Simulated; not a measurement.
An input meant for GaH2(iPr) (C3H9Ga) (charge 0, singlet).

```yaml
crystal:
  periodic: [false, false, false]
  atoms:
    - {symbol: Ga, position_ang: [1.298682, 1.358126, -0.036842]}
    - {symbol: H, position_ang: [2.870244, 1.418236, 0.082245]}
    - {symbol: H, position_ang: [0.480582, 2.708879, -0.116744]}
    - {symbol: C, position_ang: [0.285053, -0.353959, -0.054444]}
    - {symbol: C, position_ang: [-0.681910, -0.412806, -1.234796]}
    - {symbol: C, position_ang: [-0.453210, -0.522161, 1.274590]}
    - {symbol: H, position_ang: [1.017484, -1.174216, -0.152496]}
    - {symbol: H, position_ang: [-0.166441, -0.360245, -2.207854]}
    - {symbol: H, position_ang: [-1.412375, 0.413392, -1.204842]}
    - {symbol: H, position_ang: [-1.261627, -1.353937, -1.228288]}
    - {symbol: H, position_ang: [-1.030373, -1.464764, 1.290815]}
    - {symbol: H, position_ang: [0.229445, -0.550344, 2.140228]}
    - {symbol: H, position_ang: [-1.175553, 0.293811, 1.448416]}
basis:
  gaussian: {orbitals: 6-31G}
hamiltonian: {xc: {name: HF}}
correlation: {method: mp2, frozen_orbitals: {Ga: 0}}
accuracy: high
output: {forces: true}
```

```sh
$ dft run in.yaml --threads 4 --pin off --events-out ev --progress --plain --max-ram 3916MiB
```

Output, abridged:

```
Functional definition: HF
Error: "frozen_orbitals" has no count for H
```

(1) What is wrong with this run?

## Answers

(1) Frozen orbitals are typed for one element alone, and the program wants a count for each (the count typed has to fit that element's core, too). The input was rejected before any iteration.

The run behind this (13 atoms in its input) lasted 0.05 s of wall time on 4 threads of Arm Neoverse V1. The host was shared, so the time is rough. The program was a development build.
